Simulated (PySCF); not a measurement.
# Correlation energy of Po³⁺ (polonium, charge +3)

[Xe] 4f14 5d10 6s2 6p1, 2P determinant. Calculation: PySCF 2.14, in x2c-TZVPPall; scalar relativity by spin-free X2C-1e. Frozen: [Kr] 4d10 4f14; 21 electrons correlated.

MP2 pair energies summed by pair of shells (mhartree):

| pair | energy | share (%) |
| --- | --- | --- |
| 5d-5d | -233.03 | 47.1 |
| 5d-6s | -91.44 | 18.5 |
| 5p-5d | -63.35 | 12.8 |
| 5d-6p | -22.97 | 4.6 |
| 5p-5p | -19.50 | 3.9 |
| 6s-6s | -15.64 | 3.2 |
| 5s-5d | -13.64 | 2.8 |
| 6s-6p | -12.55 | 2.5 |
| 5p-6s | -10.22 | 2.1 |
| 5s-5p | -7.49 | 1.5 |
| 5p-6p | -2.34 | 0.5 |
| 5s-5s | -1.71 | 0.3 |
| 5s-6s | -0.86 | 0.2 |
| 5s-6p | -0.20 | 0.0 |

Total MP2 correlation energy: -494.94 mhartree.

Same-spin part -177.23 and opposite-spin part -317.72 mhartree; SCS-MP2 scales them by 1/3 and 6/5 to -440.34 mhartree.

This basis was not built for core-valence correlation, so the inner-shell part is incomplete.
